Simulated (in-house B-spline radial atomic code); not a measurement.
Ionisation energies along the 1-electron series, configuration 1s1, as differences of self-consistent energies. Dirac energy differences include first-order Breit, QED and recoil terms. NIST's values go from ground level to ground level; the uncertainty of those that are theory runs from under 0.1 % in few-electron ions to several per cent in heavy many-electron ones. Computed with an all-electron radial atomic-structure program (B-spline basis): Dirac-Hartree-Fock, average of the configuration, finite nuclei.

```tsv
ion	configuration after	ionisation energy (eV)	IE/(q+1)² (eV)	-ε less Coulomb ΔSCF (eV)	Breit and QED recoil part (eV)	tabulated value (eV)	computed minus tabulated (eV)
Os75+	bare	85613.9	14.822	-	-137.37	85614.42	-1
Ir76+	bare	88113.0	14.861	6.8034e-08	-143.62	88113.6	-1
Pt77+	bare	90659.3	14.901	-	-150.09	90659.84	-1
Au78+	bare	93254.0	14.942	5.1712e-08	-156.78	93254.62	-1
Hg79+	bare	95897.5	14.984	1.0068e-07	-163.7	95898.19	-1
Tl80+	bare	98591.4	15.027	4.6268e-08	-170.84	98592.12	-1
Pb81+	bare	101335.9	15.071	7.6189e-08	-178.23	101336.7	-1
Bi82+	bare	104132.5	15.116	6.2589e-08	-185.87	104133.4	-1
Po83+	bare	106981.6	15.162	8.7066e-08	-193.77	106983.4	-2
```

Timing: 9 timed runs behind this needed 0.05 to 0.19 s of wall time each (median 0.1 s), on one thread (processor not recorded).
